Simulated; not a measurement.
CAlOZn: where a starting geometry ends

The starting geometry of this gas-phase doublet was optimised with GFN2-xTB.

```json
{"atom": "C", "x (Å)": "0.4970", "y (Å)": "0.6947", "z (Å)": "0.1586"}
{"atom": "Al", "x (Å)": "0.9647", "y (Å)": "-1.2532", "z (Å)": "-0.1989"}
{"atom": "O", "x (Å)": "1.5521", "y (Å)": "0.4955", "z (Å)": "-0.5143"}
{"atom": "Zn", "x (Å)": "-1.1743", "y (Å)": "0.1226", "z (Å)": "-1.0427"}
```

Task: Predict what it relaxes into with PBE0-D3(BJ)/def2-SVP.

Result: A bond breaks, giving a structure given below by its coordinates. Distances that change by over a tenth: C1–Al2 (2.03 → 2.26 Å), Al2–O3 (1.87 → 2.31 Å). Contacts that open: C1–Zn4 (2.14 → 2.91 Å).

The energy falls by 0.54 eV over 12 steps:

```csv
step,E − E(last) (eV)
1,0.542
2,0.351
3,0.169
5,0.052
6,0.034
7,0.003
8,0.000
10,0.000
11,0.000
12,0.000
```

Final geometry (Å):

```yaml
atoms:
  - { symbol: C, position_ang: [0.8221, 0.8192, 0.2915] }
  - { symbol: Al, position_ang: [0.7789, -1.3742, -0.2498] }
  - { symbol: O, position_ang: [1.7452, 0.7115, -0.4477] }
  - { symbol: Zn, position_ang: [-1.5067, -0.0969, -1.1914] }
```

Frequencies at the end are all real (lowest 56 cm⁻¹). Open shells are spin-unrestricted. Run with an electronic-structure code, 98 s on 1 thread of Arm Neoverse V1 (shared host).
